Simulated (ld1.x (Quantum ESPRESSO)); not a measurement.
**Pseudopotential generation for nickel: ultrasoft, Wu–Cohen, scalar-relativistic.**

Input for ld1.x (Quantum ESPRESSO) 7.5:

```
&input
   title='Ni', zed=28., rel=1, dft='WC', iswitch=3,
   config='[Ar] 3d7 4s0 4p0',
   nld=3, rlderiv=2.55, eminld=-5.0, emaxld=5.0, deld=0.02
 /
 &inputp
   pseudotype=3, tm=.true., lloc=-2, rcloc=1.55,
   nlcc=.true.,
   which_augfun='PSQ', rmatch_augfun=1.45,
   file_pseudopw='Ni.UPF', file_wfcaegen='ae.wfc', file_wfcncgen='nc.wfc', file_beta='beta', file_chi='chi', file_wfcusgen='us.wfc'
 /
6
4S  1  0   0.00   0.00  1.85  2.00  0.0
4S  1  0   0.00  -0.85  1.85  2.00  0.0
4P  2  1   0.00   0.00  2.20  2.35  0.0
4P  2  1   0.00  -1.35  2.20  2.35  0.0
3D  3  2   7.00   0.00  1.45  1.55  0.0
3D  3  2   0.00  -2.60  1.45  1.55  0.0
 &test
   configts(1)='3d7 4s0 4p0'
 /
```

Command:

```bash
ld1.x < Ni.in > Ni.out
```

The program printed (shortened: banner, matrices, multipoles, cross overlaps and the repeated all-electron block are left out):

```
Program LD1 v.7.5
     --------------------------- All-electron run ----------------------------

     Ni
     scalar relativistic calculation

     atomic number is 28.00
     dft =WC   lsd =0 sic =0 latt =0  beta=0.20 tr2=1.0E-14
     Exchange-correlation= WC
                           (   1   4  11   4   0   0   0)
     mesh =1195 r(mesh) =  98.77016 a.u. xmin = -7.00 dx = 0.01250
     1 Ry =  13.60569312 eV, c = 137.03599908

     n l     nl                  e(Ry)          e(Ha)          e(eV)
     1 0     1S 1( 2.00)      -606.3790      -303.1895     -8250.2065
     2 0     2S 1( 2.00)       -75.0972       -37.5486     -1021.7493
     2 1     2P 1( 6.00)       -65.0516       -32.5258      -885.0728
     3 0     3S 1( 2.00)       -11.0505        -5.5252      -150.3492
     3 1     3P 1( 6.00)        -8.1304        -4.0652      -110.6199
     3 2     3D 1( 7.00)        -3.4599        -1.7300       -47.0747
     4 0     4S 1( 0.00)        -2.4424        -1.2212       -33.2303
     4 1     4P 1( 0.00)        -1.8533        -0.9266       -25.2154

     final scf error:  8.2E-15 reached in  40 iterations

     Etot =   -3035.496734 Ry,   -1517.748367 Ha,  -41300.037045 eV

     Ekin =    3077.807964 Ry,    1538.903982 Ha,   41875.710646 eV
     Encl =   -7214.631259 Ry,   -3607.315629 Ha,  -98160.058904 eV
     Eh   =    1224.805545 Ry,     612.402772 Ha,   16664.328377 eV
     Exc  =    -123.478984 Ry,     -61.739492 Ha,   -1680.017164 eV

     normalization and overlap integrals

     s(1S/1S) =  1.000000  <r> =   0.0541  <r2> =    0.0039  r(max) =   0.0353
     s(2S/2S) =  1.000000  <r> =   0.2451  <r2> =    0.0709  r(max) =   0.2055
     s(2P/2P) =  1.000000  <r> =   0.2153  <r2> =    0.0569  r(max) =   0.1641
     s(3S/3S) =  1.000000  <r> =   0.7359  <r2> =    0.6246  r(max) =   0.6410
     s(3P/3P) =  1.000000  <r> =   0.7695  <r2> =    0.6966  r(max) =   0.6410
     s(3D/3D) =  1.000000  <r> =   0.8947  <r2> =    1.0149  r(max) =   0.6174
     s(4S/4S) =  1.000000  <r> =   2.1258  <r2> =    5.1050  r(max) =   1.8782
     s(4P/4P) =  1.000000  <r> =   2.4552  <r2> =    6.8308  r(max) =   2.1821

     ------------------------ End of All-electron run ------------------------

     --------------------- Generating US pseudopotential ---------------------

      Generating local potential from pseudized AE potential:
      Matching radius rcloc =   1.5500
      Enforcing V''(0)=0 (lloc=-2)

      Local pseudo, rcloc= 1.557 Estimated cut-off energy=    12.23 Ry

      Computing core charge for nlcc:

       r > 0.39 : true rho core
       r < 0.39 : rho core = a sin(br)/r    a=  34.16  b=   5.66

      Integrated core pseudo-charge :  10.21
      Wfc-us  4S rcutus= 1.999  Estimated cut-off energy=    11.40 Ry
      Wfc-us  4S rcutus= 1.999  Estimated cut-off energy=    14.43 Ry
      Wfc-us  4P rcutus= 2.323  Estimated cut-off energy=    14.10 Ry
      Wfc-us  4P rcutus= 2.323  Estimated cut-off energy=    15.07 Ry
      Wfc-us  3D rcutus= 1.557  Estimated cut-off energy=    48.94 Ry
      Wfc-us  3D rcutus= 1.557  Estimated cut-off energy=    71.82 Ry

     Q pseudized with Bessel functions
     Expected ecutrho=     206.8792 due to l1=  2   l2=  2

     ------------------- End of pseudopotential generation -------------------

     Computing logarithmic derivative in   2.55120
     Computing logarithmic derivative in   2.55120
     Computing the partial wave expansion
     R is outside the sphere for l=    0 j= 0.00
     R is outside the sphere for l=    0 j= 0.00
     R is outside the sphere for l=    1 j= 0.00
     R is outside the sphere for l=    1 j= 0.00
     R is outside the sphere for l=    2 j= 0.00
     R is outside the sphere for l=    2 j= 0.00

     ---------------------- Testing the pseudopotential ----------------------

     Ni
     scalar relativistic calculation

     atomic number is 28.00   valence charge is 10.00
     dft =WC   lsd =0 sic =0 latt =0  beta=0.20 tr2=1.0E-14
     mesh =1195 r(mesh) =  98.77016 xmin = -7.00 dx = 0.01250

     n l     nl             e AE (Ry)        e PS (Ry)    De AE-PS (Ry)
     3 2     3D   1( 7.00)       -3.45993       -3.45993        0.00000
     1 0     4S   1( 0.00)       -2.44239       -2.44239        0.00000
     2 1     4P   1( 0.00)       -1.85330       -1.85330        0.00000

     eps = 1.1E-17  iter =  4

     Etot =   -3035.496734 Ry,   -1517.748367 Ha,  -41300.037045 eV
     Etotps =   -96.383692 Ry,     -48.191846 Ha,   -1311.366933 eV

     Ekin =      24.427458 Ry,      12.213729 Ha,     332.352494 eV
     Encl =    -137.810511 Ry,     -68.905256 Ha,   -1875.007524 eV
     Ehrt =      50.939358 Ry,      25.469679 Ha,     693.065269 eV
     Ecxc =     -39.919011 Ry,     -19.959505 Ha,    -543.125808 eV
     (Ecc =     -22.497263 Ry,     -11.248632 Ha,    -306.090860 eV)
     Epseu=       5.979014 Ry,       2.989507 Ha,      81.348636 eV

     ---------------------- End of pseudopotential test ----------------------
```

Generation and configuration tests took about 1.2 s on one core of a shared server CPU.

Transferability test of the new file with ld1.x, input:

```
&input
   title='Ni', zed=28., rel=1, dft='WC', iswitch=2,
   config='[Ar] 3d7 4s0 4p0'
 /
 &test
   file_pseudo='Ni.UPF', nconf=8,
   configts(1)='3d7 4s0 4p0',
   configts(2)='3d8 4s2 4p0',
   configts(3)='3d8 4s1 4p0',
   configts(4)='3d8 4s0 4p0',
   configts(5)='3d8 4s0 4p1',
   configts(6)='3d9 4s1 4p0',
   configts(7)='3d7 4s2 4p1',
   configts(8)='3d8 4s0 4p2'
 /
```

```bash
ld1.x < Ni.test.in > Ni.test.out
```

Pseudopotential blocks of its output, shortened (energy terms left out; the distinct warnings before each block abridged to one line each):

```
     ---------------------- Testing the pseudopotential ----------------------

     n l     nl             e AE (Ry)        e PS (Ry)    De AE-PS (Ry)
     3 2     3D   1( 7.00)       -3.45993       -3.45993        0.00000
     1 0     4S   1( 0.00)       -2.44239       -2.44239        0.00000
     2 1     4P   1( 0.00)       -1.85330       -1.85330        0.00000

     eps = 1.1E-17  iter =  4

     Etot =   -3035.496734 Ry,   -1517.748367 Ha,  -41300.037045 eV
     Etotps =   -96.383692 Ry,     -48.191846 Ha,   -1311.366933 eV

     ---------------------- End of pseudopotential test ----------------------

          ---------------------- Testing the pseudopotential ----------------------

     n l     nl             e AE (Ry)        e PS (Ry)    De AE-PS (Ry)
     3 2     3D   1( 8.00)       -0.65471       -0.63594       -0.01876  !
     1 0     4S   1( 2.00)       -0.41742       -0.41920        0.00178
     2 1     4P   1( 0.00)       -0.08654       -0.08791        0.00137

     eps = 1.9E-15  iter = 16

     Etot =   -3040.206478 Ry,   -1520.103239 Ha,  -41364.116371 eV
     Etotps =  -101.078074 Ry,     -50.539037 Ha,   -1375.237254 eV
     dEtot_ae =      -4.709744 Ry
     dEtot_ps =      -4.694382 Ry,   Delta E=      -0.015362 Ry

     ---------------------- End of pseudopotential test ----------------------

          ---------------------- Testing the pseudopotential ----------------------

     n l     nl             e AE (Ry)        e PS (Ry)    De AE-PS (Ry)
     3 2     3D   1( 8.00)       -1.32171       -1.29898       -0.02273  !
     1 0     4S   1( 1.00)       -0.96920       -0.97095        0.00175
     2 1     4P   1( 0.00)       -0.55161       -0.55393        0.00232

     eps = 8.0E-15  iter = 14

     Etot =   -3039.518836 Ry,   -1519.759418 Ha,  -41354.760518 eV
     Etotps =  -100.388536 Ry,     -50.194268 Ha,   -1365.855613 eV
     dEtot_ae =      -4.022101 Ry
     dEtot_ps =      -4.004844 Ry,   Delta E=      -0.017257 Ry

     ---------------------- End of pseudopotential test ----------------------

          Warning: n=3, l=2 expected 0 nodes, found 1
     ---------------------- Testing the pseudopotential ----------------------

     n l     nl             e AE (Ry)        e PS (Ry)    De AE-PS (Ry)
     3 2     3D   1( 8.00)       -2.08509       -2.05664       -0.02845  !
     1 0     4S   1( 0.00)       -1.57661       -1.57636       -0.00025
     2 1     4P   1( 0.00)       -1.08895       -1.09032        0.00137

     eps = 5.4E-15  iter = 20

     Etot =   -3038.251041 Ry,   -1519.125520 Ha,  -41337.511289 eV
     Etotps =   -99.119559 Ry,     -49.559779 Ha,   -1348.590298 eV
     dEtot_ae =      -2.754306 Ry
     dEtot_ps =      -2.735867 Ry,   Delta E=      -0.018439 Ry

     ---------------------- End of pseudopotential test ----------------------

          ---------------------- Testing the pseudopotential ----------------------

     n l     nl             e AE (Ry)        e PS (Ry)    De AE-PS (Ry)
     3 2     3D   1( 8.00)       -1.43815       -1.41391       -0.02424  !
     1 0     4S   1( 0.00)       -1.04105       -1.04200        0.00095
     2 1     4P   1( 1.00)       -0.61424       -0.61587        0.00162

     eps = 1.0E-15  iter = 18

     Etot =   -3039.096089 Ry,   -1519.548044 Ha,  -41349.008758 eV
     Etotps =   -99.966408 Ry,     -49.983204 Ha,   -1360.112266 eV
     dEtot_ae =      -3.599355 Ry
     dEtot_ps =      -3.582716 Ry,   Delta E=      -0.016639 Ry

     ---------------------- End of pseudopotential test ----------------------
```

The test run then stopped with an error in chargeps: “negative rho”.
